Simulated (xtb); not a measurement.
CHNO, charge +2, singlet, geometry from GFN2-xTB of the parent state (a state made from the parent by changing its charge); GFN2-xTB (xtb).

xtb was given this input:
```
$ xtb mol.xyz --gfn 2 --chrg 2 --uhf 0 --json

# file mol.xyz
4

N     -1.09019945     0.19550444     0.26322046
C      0.04813358    -0.04939770     0.01378604
O      1.14545157    -0.10550804    -0.33882666
H     -1.82101787    -0.22808056     0.78535375
```

It wrote (shortened):

```
   ID    Z sym.   atoms
    1    7 N      1
    2    6 C      2
    3    8 O      3
    4    1 H      4

           -------------------------------------------------
          |                Calculation Setup                |
           -------------------------------------------------

           -------------------------------------------------
          |                 G F N 2 - x T B                 |
           -------------------------------------------------

          ...................................................
          :                      SETUP                      :
          :.................................................:
          :  # basis functions                  13          :
          :  # atomic orbitals                  13          :
          :  # shells                            7          :
          :  # electrons                        14          :
          :  max. iterations                   250          :
          :  Hamiltonian                  GFN2-xTB          :
          :  restarted?                      false          :
          :  GBSA solvation                  false          :
          :  PC potential                    false          :
          :  electronic temp.          300.0000000     K    :
          :  accuracy                    1.0000000          :
          :  -> integral cutoff          0.2500000E+02      :
          :  -> integral neglect         0.1000000E-07      :
          :  -> SCF convergence          0.1000000E-05 Eh   :
          :  -> wf. convergence          0.1000000E-03 e    :
          :  Broyden damping             0.4000000          :
          :  net charge                          2          :
          :  unpaired electrons                  0          :
          ...................................................

 iter      E             dE          RMSdq      gap      omega  full diag
   1     -7.9889138 -0.798891E+01  0.111E+01    0.08       0.0  T
   2     -8.1526625 -0.163749E+00  0.594E+00    0.01       1.0  T
   3     -8.1751322 -0.224697E-01  0.414E+00    0.02       1.0  T
   4     -8.1657185  0.941368E-02  0.454E+00    0.20       1.0  T
   5     -8.1794864 -0.137679E-01  0.229E+00    0.08       1.0  T
   6     -8.1874767 -0.799030E-02  0.116E+00    0.01       1.0  T
   7     -8.1861420  0.133473E-02  0.159E+00    0.06       1.0  T
   8     -8.1849251  0.121683E-02  0.199E+00    0.07       1.0  T
   9     -8.1886510 -0.372592E-02  0.442E-02    0.02       1.1  T
  10     -8.1886485  0.250451E-05  0.675E-02    0.02       1.0  T
  11     -8.1886514 -0.289591E-05  0.295E-02    0.02       1.7  T
  12     -8.1886522 -0.774498E-06  0.101E-02    0.02       4.9  T
  13     -8.1886522 -0.115814E-07  0.913E-03    0.02       5.5  T
  14     -8.1886522 -0.268052E-07  0.788E-03    0.02       6.3  T
  15     -8.1886523 -0.547058E-07  0.268E-03    0.02      18.7  T
  16     -8.1886523 -0.619934E-08  0.908E-04    0.02      55.1  T
  17     -8.1886523 -0.781068E-09  0.105E-04    0.02     474.5  T

   *** convergence criteria satisfied after 17 iterations ***

         :::::::::::::::::::::::::::::::::::::::::::::::::::::
         ::                     SUMMARY                     ::
         :::::::::::::::::::::::::::::::::::::::::::::::::::::
         :: total energy              -8.036560898134 Eh    ::
         :: gradient norm              0.144845866385 Eh/a0 ::
         :: HOMO-LUMO gap              0.018728395621 eV    ::
         ::.................................................::
         :: SCC energy                -8.188652327304 Eh    ::
         :: -> isotropic ES            0.649983049438 Eh    ::
         :: -> anisotropic ES         -0.046360315637 Eh    ::
         :: -> anisotropic XC          0.021640110163 Eh    ::
         :: -> dispersion             -0.000588605202 Eh    ::
         :: repulsion energy           0.152091429170 Eh    ::
         :: add. restraining           0.000000000000 Eh    ::
         :: total charge               2.000000000000 e     ::
         :::::::::::::::::::::::::::::::::::::::::::::::::::::

           -------------------------------------------------
          |                Property Printout                |
           -------------------------------------------------

    * Orbital Energies and Occupations

         #    Occupation            Energy/Eh            Energy/eV
      -------------------------------------------------------------
         1        2.0000           -1.4323563             -38.9764
         2        2.0000           -1.3795157             -37.5385
         3        2.0000           -1.2760428             -34.7229
         4        2.0000           -1.2755058             -34.7083
         5        2.0000           -1.2392757             -33.7224
         6        2.0000           -1.1902493             -32.3883
         7        1.1792           -1.1475577             -31.2266 (HOMO)
         8        0.8208           -1.1468694             -31.2079 (LUMO)
         9                         -0.8680153             -23.6199
        10                         -0.8491243             -23.1058
        11                         -0.5144185             -13.9980
        12                         -0.1961634              -5.3379
        13                          0.6379157              17.3586
      -------------------------------------------------------------
                  HL-Gap            0.0006883 Eh            0.0187 eV
             Fermi-level           -1.1472135 Eh          -31.2173 eV

     #   Z          covCN         q      C6AA      α(0)
     1   7 N        1.772     0.497    14.492     5.637
     2   6 C        1.766     0.438    21.946     7.574
     3   8 O        0.856     0.568     9.290     4.086
     4   1 H        0.861     0.498     0.336     0.908

 Mol. C6AA /au·bohr⁶  :        146.038290
 Mol. C8AA /au·bohr⁸  :       3435.967399
 Mol. α(0) /au        :         18.206200

Wiberg/Mayer (AO) data.
largest (>0.10) Wiberg bond orders for each atom

 ---------------------------------------------------------------------------
     #   Z sym  total        # sym  WBO       # sym  WBO       # sym  WBO
 ---------------------------------------------------------------------------
     1   7 N    2.511 --     2 C    1.747     4 H    0.723
     2   6 C    3.923 --     3 O    2.169     1 N    1.747
     3   8 O    2.226 --     2 C    2.169
     4   1 H    0.747 --     1 N    0.723
 ---------------------------------------------------------------------------

Topologies differ in total number of bonds
Writing topology from bond orders to xtbtopo.mol

molecular dipole:
                 x           y           z       tot (Debye)
 q only:       -1.467      -0.185       0.634
   full:       -1.543      -0.194       0.666       4.299
molecular quadrupole (traceless):
                xx          xy          yy          xz          yz          zz
 q only:        9.846       0.167      -5.872      -5.755      -0.234      -3.974
  q+dip:       10.120       0.481      -6.045      -6.197      -0.500      -4.075
   full:        8.159       0.728      -5.041      -5.149      -0.314      -3.118

           -------------------------------------------------
          | TOTAL ENERGY               -8.036560898134 Eh   |
          | GRADIENT NORM               0.144845866385 Eh/α |
          | HOMO-LUMO GAP               0.018728395621 eV   |
           -------------------------------------------------

normal termination of xtb
```
